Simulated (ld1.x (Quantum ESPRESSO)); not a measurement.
## Building the PAW potential for Ca (Z = 20) (revPBE, fully relativistic).

Ca, PAW, made with ld1.x (Quantum ESPRESSO) 7.5 (revPBE, fully relativistic). Core [Ne] 3s2, reference 3p6 3d0 4s2 4p0. Waves: 4s (bound): rcut 2.80, rcutus 3.65 bohr; 4s channel at 0.1 Ry: rcut 2.80, rcutus 3.65 bohr; 3p (bound): rcut 1.85, rcutus 2.00 bohr; 4p (bound, empty): rcut 1.85, rcutus 2.00 bohr; 3d (bound, empty): rcut 2.30, rcutus 2.75 bohr; 3d channel at 0.45 Ry: rcut 2.30, rcutus 2.75 bohr; 4f channel at 0.3 Ry: rcut 2.45, rcutus 2.75 bohr; 4f channel at 1.55 Ry: rcut 2.45, rcutus 2.75 bohr. Local part: all-electron potential smoothed inside 2.75 bohr (lloc = -1). Core correction: Bessel-smoothed model core inside 1.15 bohr. Augmentation charge: PSQ, inside the norm-conserving radii.

Open shells are filled in proportion to 2j + 1 (rel_dist='average').

Task: Does the generator finish with these settings?

Result: No. ld1.x (Quantum ESPRESSO) 7.5 stopped with "run_pseudo: Errors in PS-KS equation": the pseudo-atom solver did not find the valence states with the expected number of nodes, which is the usual sign of a ghost state. Before that it printed "Warning: n=1, l=0 expected 0 nodes, found 1".

Timing: the run behind this lasted 0.87 s of wall time on one thread (processor not recorded).
